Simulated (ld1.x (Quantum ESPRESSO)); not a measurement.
berkelium (Bk): excitation energies, all-electron against RRKJ

Bk, norm-conserving RRKJ (Kleinman–Bylander form), made with ld1.x (Quantum ESPRESSO) 7.5 (PW91, fully relativistic). Core [Xe] 4f14 5d10 6s2, reference 5f8.5 6p6 6d0.5 7s2 7p0. Waves: 6p (bound): rc 2.40 bohr; 6d (bound): rc 2.60 bohr; 5f (bound): rc 0.95 bohr; 7s (bound): rc 3.05 bohr. Local part: the s channel. Core correction: Bessel-smoothed model core inside 0.80 bohr. rho0 = 0.02.

Open shells are filled in proportion to 2j + 1 (rel_dist='average').

Energies are relative to the spin-unpolarised reference configuration 5f8.5 6p6 6d0.5 7s2 7p0; without spin polarisation the order of configurations can differ from experiment.

Q: Give the all-electron excitation energy and the error of the potential for: 5f9 6p6 6d0 7s2 7p0; 5f9 6p6 6d0 7s1 7p0; 5f9 6p6 6d0 7s0 7p0; 5f9 6p6 6d0 7s0 7p1; 5f10 6p6 6d0 7s0 7p0; 5f8 6p6 6d1 7s1 7p0; 5f9 6p5 6d0 7s2 7p0.

A:

```
valence configuration  charge  ΔE all-electron (eV)  error AE − PS (meV)
  5f9 6p6 6d0 7s2 7p0       0                -1.614                 -100
  5f9 6p6 6d0 7s1 7p0      +1                 4.974                 -147
  5f9 6p6 6d0 7s0 7p0      +2                17.212                 -223
  5f9 6p6 6d0 7s0 7p1      +1                 9.092                 -633
 5f10 6p6 6d0 7s0 7p0      +1                 5.860                -1020
  5f8 6p6 6d1 7s1 7p0      +1                 9.656                  -78
  5f9 6p5 6d0 7s2 7p0      +1                28.318                  -11
```

Timing: the calculation behind this took 4.5 s of wall time on one thread (processor not recorded).
